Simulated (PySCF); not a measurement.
H2ISi, charge +1, singlet, geometry from GFN2-xTB (a state made from the parent by changing its charge) (core potentials on I).

Input for PySCF:
```python
from pyscf import gto, scf, dft

mol = gto.Mole()
mol.atom = '''
    Si   -1.820006    0.046321   -0.023827
    I     0.575991   -0.014659    0.007541
    H    -2.491466    1.336256   -0.022969
    H    -2.555951   -1.207794   -0.043112
'''
mol.basis = 'def2-svp'
mol.ecp = {'I': 'def2-svp'}
mol.charge = 1
mol.spin = 0
mol.verbose = 4
mol.build()

mf = dft.RKS(mol)
mf.xc = 'pbe0'
mf.kernel()
```

Question: Estimate the number of basis functions that PBE0/def2-SVP (PySCF) returns for this input.

Answer: 54

Question: Estimate the Mulliken (on the basis functions themselves) charges in atom order that PBE0/def2-SVP returns for this input.

Answer: Si1 0.56, I2 0.24, H3 0.10, H4 0.10

Question: Give the HOMO energy at the level PBE0/def2-SVP.

Answer: -13.72 eV

Question: What total energy does PBE0/def2-SVP give?

Answer: -587.8845 Eh

Question: Give the HOMO-LUMO gap at the level PBE0/def2-SVP.

Answer: 4.30 eV

Question: What is the computed nuclear repulsion energy (PBE0/def2-SVP)?

Answer: 95.5595 Eh
